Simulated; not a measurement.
Values are calculated unless marked as measured or tabulated.
Co XXI, configuration [He] 2s1.75 2p3.25 (fractional occupations, a model configuration). Code: a radial shooting solver on a logarithmic mesh with Libxc functionals. Model: Dirac Kohn-Sham, LDA (Slater exchange, Perdew-Wang correlation), spin-unpolarised, spherical densities, finite nucleus; open shells fill j = l - 1/2 first; Fermi nuclear charge, rms radius 3.7875 fm.

Unscreened Slater integrals over Kohn-Sham orbitals (hartree). Large and small components are both included. Empty in this configuration: 3s1/2.

integral           value
F0(2p3/2,2p3/2)   4.3384
F2(2p3/2,2p3/2)   2.0717
F0(2p3/2,2p1/2)   4.3670
G2(2p3/2,2p1/2)   2.0682
F0(2p3/2,2s1/2)   3.9725
G1(2p3/2,2s1/2)   2.2529
F0(2p3/2,1s1/2)   5.8867
G1(2p3/2,1s1/2)   1.0643
F0(2p3/2,3s1/2)   2.0269
G1(2p3/2,3s1/2)  0.21383
F0(2p1/2,2p1/2)   4.3963
F0(2p1/2,2s1/2)   3.9932
G1(2p1/2,2s1/2)   2.2438
F0(2p1/2,1s1/2)   5.9796
G1(2p1/2,1s1/2)   1.0826
F0(2p1/2,3s1/2)   2.0312
G1(2p1/2,3s1/2)  0.21463
F0(2s1/2,2s1/2)   3.7406
F0(2s1/2,1s1/2)   5.2543
G0(2s1/2,1s1/2)  0.51856
F0(2s1/2,3s1/2)   1.9810
G0(2s1/2,3s1/2)  0.17100
F0(1s1/2,1s1/2)   16.763
F0(1s1/2,3s1/2)   2.3239
G0(1s1/2,3s1/2)  0.12187
F0(3s1/2,3s1/2)   1.5494

Cost: the calculation behind this needed 0.04 s of wall time on one thread (processor not recorded).
